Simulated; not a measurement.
C, configuration [He] 2s2 2p2. All-electron calculation, scalar-relativistic Kohn-Sham, exchange-only B88, spin-polarised, spherical densities, finite nucleus; open shells are filled with parallel spins first; Fermi nuclear charge, rms radius 2.4702 fm. Program: a radial shooting solver on a logarithmic mesh with Libxc functionals.

Normalised radial functions P(r) = r R(r), r in bohr:

r,2s up,2p up
0.02022,0.1140,0.0025
0.02244,0.1247,0.0031
0.0251,0.1372,0.0038
0.02807,0.1507,0.0047
0.03115,0.1640,0.0057
0.03484,0.1793,0.0071
0.03897,0.1954,0.0087
0.04324,0.2110,0.0106
0.04837,0.2285,0.0131
0.0541,0.2464,0.0161
0.06051,0.2645,0.0198
0.06714,0.2812,0.0239
0.0751,0.2986,0.0292
0.084,0.3150,0.0357
0.0932,0.3287,0.0428
0.1042,0.3412,0.0519
0.1166,0.3505,0.0628
0.1294,0.3553,0.0746
0.1447,0.3556,0.0896
0.1619,0.3497,0.1071
0.1811,0.3363,0.1274
0.2009,0.3162,0.1491
0.2247,0.2854,0.1756
0.2513,0.2440,0.2056
0.2789,0.1956,0.2367
0.3119,0.1325,0.2736
0.3489,0.0580,0.3140
0.3871,-0.0207,0.3542
0.433,-0.1144,0.3999
0.4843,-0.2152,0.4474
0.5417,-0.3204,0.4957
0.6011,-0.4188,0.5401
0.6724,-0.5217,0.5862
0.752,-0.6170,0.6287
0.8345,-0.6941,0.6630
0.9334,-0.7601,0.6922
1.044,-0.8045,0.7112
1.158,-0.8237,0.7184
1.296,-0.8193,0.7137
1.449,-0.7897,0.6959
1.621,-0.7372,0.6655
1.799,-0.6718,0.6268
2.012,-0.5885,0.5758
2.25,-0.4977,0.5172
2.497,-0.4121,0.4584
2.793,-0.3237,0.3928
3.124,-0.2438,0.3277
3.466,-0.1798,0.2698
3.877,-0.1235,0.2124
4.336,-0.0804,0.1616
4.85,-0.0493,0.1184
5.382,-0.0295,0.0855
6.02,-0.0159,0.0576
6.733,-0.0079,0.0369
7.471,-0.0038,0.0233
8.356,-0.0016,0.0133

2s up: eigenvalue -14.007 eV, 1 radial node at r = 0.377 bohr, <r> = 1.56 bohr, 90 % of the charge inside 2.49 bohr. 2p up: eigenvalue -5.542 eV, 0 radial nodes, <r> = 1.76 bohr, 90 % of the charge inside 3.05 bohr.

Empty levels of this run are not shown, since the potential may be unsettled where no density lies.

Timing: the calculation behind this took 0.18 s (wall time) on one thread of Intel Xeon Platinum 8488C. The host was shared with other jobs, which can slow a run.
